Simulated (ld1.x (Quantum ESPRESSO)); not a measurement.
## Which change was made? (Au, TM semilocal)

gold (Au), norm-conserving Troullier–Martins (semilocal form), made with ld1.x (Quantum ESPRESSO) 7.5 (PBEsol, scalar-relativistic). Core [Xe], reference 4f14 5d10 6s0.5 6p0 (charge +0.5). Waves: 6s (bound): rc 2.15 bohr; 6p (bound, empty): rc 2.65 bohr; 4f (bound): rc 0.60 bohr; 5d (bound): rc 2.25 bohr. Local part: the d channel. Core correction: none.

Cutoffs, loose and tight: the cutoffs (Ry, on a coarse ladder) from which the occupation-weighted sum of valence levels, in a spherical-Bessel basis at the reference potential, stays within 10 and 1 mRy of its value at 400 Ry. They do not see the model core or the augmentation charge, which bear on the density cutoff. Test errors are all-electron minus pseudo excitation energies from the reference, over the configurations 4f14 5d10 6s1 6p0; 4f14 5d10 6s0 6p0; 4f14 5d9 6s0 6p0; 4f14 5d9 6s1 6p0; 4f14 5d9 6s1 6p1; 4f14 5d8 6s0 6p0; 4f14 5d9 6s2 6p0; variants that change the core or the reference have their own tests.

The base gives: outcome: generated; bound ghosts: not determined; largest test error (meV): -78.

Problem. After one change the result is: outcome: generated; bound ghosts: not determined; largest test error (meV): -49. Which change was it?
A. functional PBE
B. type ultrasoft, which also changes the form from semilocal to separable; waves now 6s (bound): rcut 1.85, rcutus 2.15 bohr; 6s channel at -0.15 Ry: rcut 1.85, rcutus 2.15 bohr; 6p (bound): rcut 2.30, rcutus 2.65 bohr; 6p channel at 0.4 Ry: rcut 2.30, rcutus 2.65 bohr; 5d (bound): rcut 1.95, rcutus 2.25 bohr; 5d channel at 2.85 Ry: rcut 1.95, rcutus 2.25 bohr; 4f (bound): rcut 0.50, rcutus 0.60 bohr; 4f channel at -5.9 Ry: rcut 0.50, rcutus 0.60 bohr; local potential all-electron potential smoothed inside 1.25 bohr (lloc = -2); augmentation built from norm-conserving waves at rcut, not smoothed further
C. core correction a·sin(br)/r model core inside 0.46 bohr
D. core [Kr] 4d10 4f14, valence charge 19; reference 5s2 5p6 5d9 6s2 6p0; waves now 5s (bound): rc 1.55 bohr; 5d (bound): rc 1.80 bohr; 5p (bound): rc 1.65 bohr; local potential the p channel; core correction Bessel-smoothed model core, default radius (core density twice the valence density)

Solution. A. The others give: type ultrasoft, which also changes the form from semilocal to separable; waves now 6s (bound): rcut 1.85, rcutus 2.15 bohr; 6s channel at -0.15 Ry: rcut 1.85, rcutus 2.15 bohr; 6p (bound): rcut 2.30, rcutus 2.65 bohr; 6p channel at 0.4 Ry: rcut 2.30, rcutus 2.65 bohr; 5d (bound): rcut 1.95, rcutus 2.25 bohr; 5d channel at 2.85 Ry: rcut 1.95, rcutus 2.25 bohr; 4f (bound): rcut 0.50, rcutus 0.60 bohr; 4f channel at -5.9 Ry: rcut 0.50, rcutus 0.60 bohr; local potential all-electron potential smoothed inside 1.25 bohr (lloc = -2); augmentation built from norm-conserving waves at rcut, not smoothed further → outcome: failed: compute_chi: chi too large beyond r_c | core [Kr] 4d10 4f14, valence charge 19; reference 5s2 5p6 5d9 6s2 6p0; waves now 5s (bound): rc 1.55 bohr; 5d (bound): rc 1.80 bohr; 5p (bound): rc 1.65 bohr; local potential the p channel; core correction Bessel-smoothed model core, default radius (core density twice the valence density) → outcome: failed: run_pseudo: Errors in PS-KS equation | core correction a·sin(br)/r model core inside 0.46 bohr → outcome: generated; bound ghosts: not determined; largest test error (meV): -187. In the semilocal form every listed channel keeps its own potential, so the choice of the local channel does not act on these tests. It acts once the file is put into the separable form.

Timing: 5 timed runs behind this (2 unconverged or failed) lasted 0.21 to 4 s of wall time each (median 2.3 s), on one thread (processor not recorded).
